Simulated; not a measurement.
Reactions of dimethyl selenide (`C[Se]C`).

Isolated molecules relaxed with PBE0-D4/def2-TZVP; ΔE leaves out vibrations. CBS: MP2 limit from def2 TZ/QZ plus the TZ coupled-cluster correction, frozen cores. This one scheme is used for every species, atoms too. Functionals use def2-TZVPP. B3LYP here is the variant with VWN-RPA as its local correlation; programs differ in this. No spin–orbit coupling; open shells (•) take unrestricted orbitals. Spin–orbit coupling would lower the free atoms: a little for C; clearly for Se. For Se outer-core shells are correlated without core-valence functions, so the limit isn't a true one: a few kJ/mol of doubt a bond, and 10 to 20 or more in all where bonds break to atoms. Scalar relativity is left out up to krypton. One conformer a species, not always the lowest.

| reaction | B3LYP-D4 (eV) | r2SCAN-D4 (eV) | HF/CBS(def2) (eV) | CCSD/CBS(def2) (eV) |
| --- | --- | --- | --- | --- |
| `C[Se]C` + `[SiH3][SeH]` → `C[Se][Se][SiH3]` + CH₄ | -0.78 | -0.74 | -0.59 | -0.67 |
| `C[Se]C` + H₂ → `C[SeH]` + CH₄ | -0.72 | -0.71 | -0.91 | -0.73 |
| `C[Se]C` + `CO[SiH](Cl)OC` → `CO[Si](Cl)(OC)[Se]C` + CH₄ | -1.25 | -1.26 | -1.00 | -1.20 |
| `C[Se]C` → 2 C• + 6 H• + Se• | 32.63 | 32.66 | 24.18 | 32.27 |
| `C[Se]C` + `CC=S` → `C[Se]CC=S` + CH₄ | -0.25 | -0.26 | 0.01 | -0.17 |
| `C[Se]C` + `C[SiH3]` → `C[SiH2][Se]C` + CH₄ | -1.16 | -1.20 | -1.08 | -1.16 |

**Question.** Give the CCSD(T)/CBS values in the same order. (An estimate is asked.)

**Answer.** The program gave: -0.70, -0.69, -1.24, 32.67, -0.22, -1.17 eV.

Largest T1 diagnostic: 0.016, for `CC=S`.

Wall times of runs on species here (2 to 17 atoms): PBE0-D4/def2-TZVPP single point (12 runs), 0.05 to 19 s each on 2 to 4 threads, plus one NVIDIA H100 GPU for 2 of the runs; PBE0-D4/def2-TZVP vibrational analysis (9 runs), 0.15 s to 3 min each on 2 to 4 threads. They ran on various AMD EPYC and Arm Neoverse processors (where recorded). Some hosts and some GPUs were shared with other jobs. The program was a development build.
